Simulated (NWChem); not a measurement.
```json
[
 {"": "A", "SMILES": "CCSC=O", "formula": "C3H6OS", "geometry optimised at": "PBE0/def2-SVP"},
 {"": "B", "SMILES": "C[C@@H](S)C=O", "formula": "C3H6OS", "geometry optimised at": "PBE0/def2-SVP"},
 {"": "C", "SMILES": "O1[C@H](SC1)C", "formula": "C3H6OS", "geometry optimised at": "PBE0/def2-SVP"},
 {"": "D", "SMILES": "C#C[C@H](N)C", "formula": "C4H7N", "geometry optimised at": "PBE0/def2-SVP"}
]
```

### Question
Rank by solvation free energy in water, lowest first, as NWChem gives it at PBE0/def2-SVP with SMD on gas-phase geometries. Flexible species stand in one conformer each, which need not be the lowest.

### Answer
D (-4.5 kcal/mol), B (-3.5 kcal/mol), C (-2.7 kcal/mol), A (-1.5 kcal/mol)
